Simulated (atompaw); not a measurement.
## Building the PAW (atompaw) potential for Ca (PBEsol, scalar-relativistic).

Ca (Z = 20), PAW, made with atompaw 4.2.0.5 (PBEsol, scalar-relativistic). Core [Ne], reference 3s2 3p6 3d0 4s2 4p0. Waves: 3s (bound): rc 1.90 bohr; 4s (bound): rc 3.00 bohr; 3p (bound): rc 1.75 bohr; 4p (bound, empty): rc 2.15 bohr; 3d (bound, empty): rc 3.00 bohr; 3d channel at 0.25 Ry: rc 3.00 bohr. Local part: troulliermartins scheme with l = 3 at 0 Ry, radius 2.50 bohr. Core correction: smooth core density matched at 2.25 bohr. Augmentation charge: sinc compensation charge, radius 2.90 bohr; PAW radius 3.00 bohr; waves and projectors: custom polynom2 7 10 vanderbiltortho.

All-electron outer shells of the reference configuration (PBEsol, scalar-relativistic, ld1.x):

```json
{"shell": "2s", "level (eV)": "-413.76", "outermost node (bohr)": "0.10", "outermost maximum (bohr)": "0.30"}
{"shell": "2p", "level (eV)": "-334.47", "outermost node (bohr)": "–", "outermost maximum (bohr)": "0.25"}
{"shell": "3s", "level (eV)": "-46.96", "outermost node (bohr)": "0.45", "outermost maximum (bohr)": "0.99"}
{"shell": "3p", "level (eV)": "-27.95", "outermost node (bohr)": "0.42", "outermost maximum (bohr)": "1.04"}
{"shell": "4s", "level (eV)": "-3.76", "outermost node (bohr)": "1.43", "outermost maximum (bohr)": "3.38"}
{"shell": "3d", "level (eV)": "-1.96", "outermost node (bohr)": "–", "outermost maximum (bohr)": "1.27"}
{"shell": "4p", "level (eV)": "-1.39", "outermost node (bohr)": "1.63", "outermost maximum (bohr)": "4.39"}
```

(1) Estimate the cutoffs (Ry, on a coarse ladder) from which the occupation-weighted sum of valence levels, in a spherical-Bessel basis at the reference potential, stays within 10 and 1 mRy of its value at 400 Ry.

(2) What does a ghost test show?

(3) Is the overlap operator S = 1 + Σ q|β⟩⟨β| positive definite (Bessel basis up to 400 Ry)?

Results:

(1) 21 Ry and 25 Ry.

(2) No extra level below or beside the all-electron valence levels (s, p, d, f tested).

(3) Yes: its lowest eigenvalue is 0.40 (s channel).

Timing: the atompaw run behind this needed 7 s of wall time on one thread (processor not recorded).
